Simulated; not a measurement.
Cost and result up the ladder for Sn(NCO)H3 (CH3NOSn) (7 atoms). Charge 0, multiplicity 1. Geometry: r2SCAN-D4/def2-SVP.

| atom | x (Å) | y (Å) | z (Å) |
| --- | --- | --- | --- |
| Sn1 | 0.639 | -0.325 | 0.916 |
| N2 | -0.268 | 0.507 | -0.701 |
| C3 | -1.078 | 0.599 | -1.588 |
| O4 | -1.845 | 0.737 | -2.471 |
| H5 | -0.574 | -0.529 | 2.100 |
| H6 | 1.823 | 0.815 | 1.362 |
| H7 | 1.303 | -1.805 | 0.383 |

Hardware A = 2 threads of AMD EPYC 7R13 on a shared host; B = 2 threads of AMD EPYC 7R13 on a shared host and a share (18 GiB) of an NVIDIA H100 80GB HBM3. Times are rough, and most runs start from the orbitals of an earlier one. CAM-B3LYP-D4/def2-TZVP serves as the yardstick here, not as an exact answer. Differences are given only for rows in sets of like size (and for xTB, whose basis is part of the method), since another set adds its own error. Binding counts from free atoms at the same level (Sn triplet, N quartet, C triplet, O triplet, H doublet; other spins of the atoms weren't run), without zero-point energy or a counterpoise term.

In the def2 sets Sn takes a core potential, while STO-3G treats all electrons; there is no spin–orbit coupling. HSE06 is defined as in plane-wave codes, on full-range PBE exchange. Correlated methods freeze 7 core orbitals; core or outer-core shells of Sn are correlated, in sets that lack core-valence functions.

Correlated methods converge slowly with the basis.

| level | functions | wall time | binding energy per atom (eV) | difference from CAM-B3LYP-D4/def2-TZVP (eV) |
| --- | --- | --- | --- | --- |
| HF/STO-3G [A] | 45 | 0.45 s | 2.73 | – |
| PBE-D4/def2-SVP [A] | 83 | 0.81 s | 3.84 | – |
| LDA (SPW92)/def2-TZVP [A] | 161 | 0.96 s | 4.35 | 0.65 |
| PBE-D4/def2-TZVP [A] | 161 | 1.3 s | 3.82 | 0.12 |
| PBE0-D4/def2-SVP [A] | 83 | 1.3 s | 3.68 | – |
| PBE0-D4/def2-TZVP [A] | 161 | 2.1 s | 3.67 | -0.03 |
| MP2/def2-TZVP [A] | 161 | 2.2 s | 3.60 | -0.10 |
| BHLYP-D4/def2-TZVP [A] | 161 | 2.2 s | 3.49 | -0.21 |
| CAM-B3LYP-D4/def2-TZVP [A] | 161 | 2.3 s | 3.70 | 0.00 |
| HSE06-D4/def2-TZVP [A] | 161 | 2.4 s | 3.67 | -0.03 |
| r2SCAN-D4/def2-TZVP (with forces) [A] | 161 | 3 s | 3.68 | -0.02 |
| r2SCANh-D4/def2-TZVP [A] | 161 | 3.1 s | 3.63 | -0.07 |
| r2SCAN0-D4/def2-TZVP [A] | 161 | 3.3 s | 3.56 | -0.14 |
| CCSD(T)/def2-TZVPP [B] | 185 | 6.5 s | 3.56 | -0.14 |
